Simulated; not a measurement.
Conformers of `C[O][SnH]([Cl])[S]C`, each relaxed with PBE0-D4/def2-TZVP. CBS adds the triple-zeta coupled-cluster correction to the MP2 limit.

Elements past krypton have def2 core potentials. Outer-core shells of Sn are correlated without core-valence functions. Spin–orbit coupling is left out.

Not all of them had a frequency check.

Conformer A:

```xyz
13

C    -2.084   -0.314    1.013
O    -0.769   -0.700    0.683
Sn    0.747    0.482    1.029
Cl    0.017    2.556    0.237
S     2.488   -0.341   -0.331
C     1.582   -0.396   -1.909
H    -2.230   -0.229    2.098
H    -2.762   -1.087    0.642
H    -2.366    0.640    0.552
H     1.104    0.637    2.684
H     0.703   -1.034   -1.831
H     1.297    0.605   -2.230
H     2.274   -0.821   -2.636
```

Conformer B:

```xyz
13

C     1.686    1.437   -1.363
O     1.879    0.054   -1.153
Sn    0.469   -1.034   -0.371
Cl   -1.427   -0.845   -1.724
S    -0.099   -0.075    1.732
C    -1.855   -0.532    1.862
H     2.638    1.857   -1.699
H     0.933    1.630   -2.135
H     1.385    1.960   -0.448
H     1.014   -2.639   -0.435
H    -2.408   -0.229    0.974
H    -1.978   -1.599    2.035
H    -2.237    0.013    2.724
```

Q: Which is lowest in electronic energy at CCSD(T)/CBS (frozen core, def2 sets), and by how much? (Best estimate.)

A: The calculation gave: A; B lies 0.9 kJ/mol higher. Gaps under about 2 kJ/mol don't settle the order.

Q: Give the energies relative to A (kJ/mol) with B3LYP-D4/def2-TZVPP, ωB97X-V/def2-TZVPP, ωB97M-V/def2-TZVPP, B2PLYP/def2-TZVPP, SCS-MP2/def2-TZVPP, MP2/def2-QZVPP, CCSD/CBS(def2). (An estimate is asked.)

A: the program gave:
```
              level    B
B3LYP-D4/def2-TZVPP  0.4
 ωB97X-V/def2-TZVPP  1.5
 ωB97M-V/def2-TZVPP  1.6
  B2PLYP/def2-TZVPP  0.9
 SCS-MP2/def2-TZVPP  1.4
     MP2/def2-QZVPP  1.2
     CCSD/CBS(def2)  1.2
```

B3LYP here is the variant with VWN-RPA as its local correlation; programs differ in this.

Wall times of runs on species here (13 atoms): PBE0-D4/def2-TZVPP single point (2 runs), 3 to 4.7 s each; B3LYP-D4/def2-TZVPP single point (2 runs), 3.3 to 7 s each; wB97X-V/def2-TZVPP single point (2 runs), 4 to 11 s each; wB97M-V/def2-TZVPP single point (2 runs), 6 to 10 s each; CCSD(T)/def2-TZVPP single point (2 runs), 8 to 16 s each; PBE0-D4/def2-TZVP relaxation (2 runs), 43 s to 1.7 min each. They ran on one NVIDIA H100 GPU, with 2 threads of AMD EPYC 7R13. The hosts and some GPUs were shared, so the times are rough. The program was a development build.
